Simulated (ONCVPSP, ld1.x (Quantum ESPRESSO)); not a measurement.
# Pseudopotentials across the periodic table

Generated with ld1.x 7.5 (TM, RRKJ, ultrasoft, PAW), atompaw 4.2 or ONCVPSP 4.0.1. The cutoff is in Ry: for ld1.x and atompaw files where the sum of valence levels is converged to 10 mRy in a Bessel basis, for ONCV files where the hardest occupied wave has 1 mHa per electron of residual kinetic energy. The error is the largest all-electron minus pseudo excitation energy over each file’s own four to seven test configurations (ionisations up to +4, promotions, holes and added fractions of an electron), all of which were solved. The labels leave out finer settings (local radius, basis sizes, second energies), which also bear on the numbers. Spin-polarised tests are not counted. The rows are a selection from randomly drawn settings: files with unsolved tests, undetermined cutoffs or missed reference levels are left out.

| element | potential | cutoff (Ry) | largest error (meV) | bound ghosts |
| --- | --- | --- | --- | --- |
| Li | TM, LDA (PZ), scalar-relativistic, rc 2.55/4.20 (sp), local p, core correction no, reference 2s0.5 2p0.5 | 6 | +4.0 | none |
| Li | ONCV, PBE, scalar-relativistic, rc 1.35/4.00/3.75 (spd), local smoothed, core correction no, reference 1s2 2s0.75 2p0.25, qcut 8.9/2.4/3.1, projectors 3/1/2 | 58 | -5.8 | none |
| P | RRKJ, LDA (PZ), non-relativistic, rc 1.25/1.40 (sp), local s, core correction yes, reference 3s2 3p1 | 45 | +31 | none |
| Kr | ONCV, PBEsol, scalar-relativistic, rc 0.85/0.85/0.55 (spd), local smoothed, core correction yes, reference 3s2 3p6 3d10 4s2 4p6, qcut 11.4/19.1/15.7, projectors 2/2/1 | 1641 | -4.5 | none |
| Xe | ONCV, BLYP, fully relativistic, rc 1.30/1.20/1.25 (spd), local smoothed, core correction yes, reference 4s2 4p6 4d10 5s2 5p5.75, qcut 10.2/10.5/12, projectors 3/2/2 | 112 | +2.7 | none |
| Ce | ONCV, PBE, fully relativistic, rc 2.75/2.60/3.20/1.85 (spdf), local smoothed, core correction yes, reference 4f1 5s2 5p6 5d1 6s2, qcut 4/4.2/5.5/7.6, projectors 2/2/2/2 | 78 | -305 | none |
| Pt | ONCV, PBE, scalar-relativistic, rc 1.50/1.80/2.45 (spd), local smoothed, core correction no, reference 5s2 5p6 5d9 6s1, qcut 8.3/7.4/7.4, projectors 3/3/3 | 52 | -5.0 | none |

Problem. Fill in the row for Sb: ONCV, PBE, scalar-relativistic, rc 1.35/1.50/1.30/1.15 (spdf), local smoothed, core correction yes, reference 4s2 4p6 4d10 5s2 5p2.75, qcut 8.1/10.1/12.3/11.3, projectors 2/2/1/2.

Solution. cutoff 97 Ry, largest error -5.1 meV, bound ghosts: none.

Problem. Fill in the row for At: ONCV, PBE, scalar-relativistic, rc 1.65/1.90 (sp), local smoothed, core correction no, reference 6s2 6p5, qcut 3.1/4.4, projectors 2/1.

Solution. cutoff 57 Ry, largest error -38 meV, bound ghosts: none.

Time and hardware: 9 timed runs behind this needed 2.1 to 7.5 s of wall time each (median 2.9 s), on one thread (processor not recorded).
